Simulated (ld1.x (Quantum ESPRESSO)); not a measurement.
# Configuration tests for gold (Au) (PAW)

| Property | Result |
| --- | --- |
| Element | Au |
| Generator | ld1.x (Quantum ESPRESSO) 7.5 |
| Type | PAW |
| Functional | PBE |
| Relativity | scalar-relativistic |
| Frozen core | [Kr] 4d10 4f14 |
| Valence charge | 19 |
| Reference configuration | 5s2 5p6 5d10 6s1 6p0 |
| Partial waves | 5s (bound): rcut 1.20, rcutus 1.60 bohr; 6s (bound): rcut 1.20, rcutus 1.60 bohr; 5p (bound): rcut 1.40, rcutus 1.45 bohr; 6p (bound, empty): rcut 1.40, rcutus 1.45 bohr; 5d (bound): rcut 1.80, rcutus 2.50 bohr; 5d channel at 1.55 Ry: rcut 1.80, rcutus 2.50 bohr |
| Local potential | all-electron potential smoothed inside 1.60 bohr (lloc = -1) |
| Core correction | Bessel-smoothed model core, default radius (core density twice the valence density) |
| Augmentation charge | BESSEL, radius 1.35 bohr |

Energies are relative to the spin-unpolarised reference configuration 5s2 5p6 5d10 6s1 6p0; without spin polarisation the order of configurations can differ from experiment.

Its overlap operator is not positive definite in a basis up to 400 Ry (lowest eigenvalue p -0.25), so the file is unfit for use: the generalised eigenproblem breaks down once the basis is large enough, and its test numbers describe a broken file.

| valence configuration | charge | ΔE all-electron (eV) | error AE − PS (meV) |
| --- | --- | --- | --- |
| 5s2 5p6 5d10 6s0 6p0 | +1 | 9.409 | +4.7 |
| 5s2 5p6 5d9 6s0 6p0 | +2 | 30.617 | +12 |
| 5s2 5p6 5d8 6s0 6p0 | +3 | 64.494 | +6.6 |
| 5s2 5p5 5d10 6s1 6p0 | +1 | 66.105 | -76 |
| 5s2 5p6 5d10 6s0 6p1 | 0 | 5.248 | +7.6 |
| 5s1 5p6 5d10 6s1 6p0 | +1 | 115.231 | -154 |
| 5s2 5p6 5d7 6s0 6p0 | +4 | 112.206 | -37 |

Levels in the configuration 5s2 5p6 5d9 6s0 6p0:

| level | all-electron (eV) | pseudo (eV) |
| --- | --- | --- |
| 5s | -130.006 | -130.032 |
| 5p | -81.296 | -81.333 |
| 5d | -27.334 | -27.325 |

The ghost test of this file was not conclusive.

Cost: the run behind this needed 2.2 s on one thread (processor not recorded).
